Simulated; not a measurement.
Values are calculated unless marked as measured or tabulated.
Ionisation ladder of europium, from Eu I to Eu XXII. Each ion is in the ground configuration listed by NIST, and IE = E(next ion) - E(this ion). Code: a radial shooting solver on a logarithmic mesh with Libxc functionals. Model: scalar-relativistic Kohn-Sham, PBE, spin-unpolarised, spherical densities, point nucleus.

species           configuration  E (hartree)  IE, Delta-SCF (eV)  IE, NIST (eV)       kind  error (eV)
Eu I               [Xe] 4f7 6s2  -10844.0633               6.019          5.670       exp.      +0.349
Eu II              [Xe] 4f7 6s1  -10843.8421              11.235          11.24  semi-emp.      -0.005
Eu III                 [Xe] 4f7  -10843.4292              24.402          24.84  semi-emp.      -0.438
Eu IV                  [Xe] 4f6  -10842.5325              42.775           42.9  semi-emp.      -0.165
Eu V                   [Xe] 4f5  -10840.9605              73.155              -                      -
Eu VI     [Kr] 4d10 4f5 5s2 5p5  -10838.2721              87.776             89     theory      -1.224
Eu VII    [Kr] 4d10 4f5 5s2 5p4  -10835.0464              102.87            105     theory        -2.1
Eu VIII   [Kr] 4d10 4f5 5s2 5p3  -10831.2661              118.38            120     theory        -1.6
Eu IX     [Kr] 4d10 4f5 5s2 5p2  -10826.9157              134.28            144     theory        -9.7
Eu X      [Kr] 4d10 4f5 5s2 5p1  -10821.9810              150.52            161     theory       -10.5
Eu XI         [Kr] 4d10 4f5 5s2  -10816.4495              173.07            183     theory        -9.9
Eu XII        [Kr] 4d10 4f4 5s2  -10810.0891              201.42            213     theory       -11.6
Eu XIII       [Kr] 4d10 4f3 5s2  -10802.6872              231.28            243     theory       -11.7
Eu XIV        [Kr] 4d10 4f2 5s2  -10794.1878              261.69            263     theory        -1.3
Eu XV         [Kr] 4d10 4f2 5s1  -10784.5710              281.57            281     theory        +0.6
Eu XVI            [Kr] 4d10 4f2  -10774.2233              310.51            311     theory        -0.5
Eu XVII           [Kr] 4d10 4f1  -10762.8124              344.59          344.4  semi-emp.        +0.2
Eu XVIII              [Kr] 4d10  -10750.1490              521.83            518     theory        +3.8
Eu XIX                 [Kr] 4d9  -10730.9722              558.63            553     theory        +5.6
Eu XX                  [Kr] 4d8  -10710.4428              596.10            590     theory        +6.1
Eu XXI                 [Kr] 4d7  -10688.5365              634.22            630     theory        +4.2
Eu XXII                [Kr] 4d6  -10665.2292              672.98            667     theory        +6.0

Reference values: NIST Atomic Spectra Database (exp. = measured, semi-emp. = semi-empirical, theory = theoretical value adopted there). Errors are taken from the NIST values before rounding. The ionisation energy per charge of the ion left behind rises most, in proportion, at Eu III ([Xe] 4f7), from 5.618 to 8.134 eV. Against the entries that are not theoretical the mean signed error is +0.8 % and the largest +6.2 %. Spin polarisation and multiplet splitting are left out, so open shells lie too high by an amount that depends on their filling. Spin-orbit splitting is averaged out at the scalar-relativistic level.

Beside tabulated values, note that spin-unpolarised runs miss the spin-polarisation part of the exchange energy of open shells. No tabulated value is given for the 4+ ions of Nd, Pm and Eu to Yb, where it belongs to another shell than the one emptied here.

Time and hardware: 23 timed runs behind this needed 0.11 to 0.2 s of wall time each (median 0.14 s), on one thread (processor not recorded).
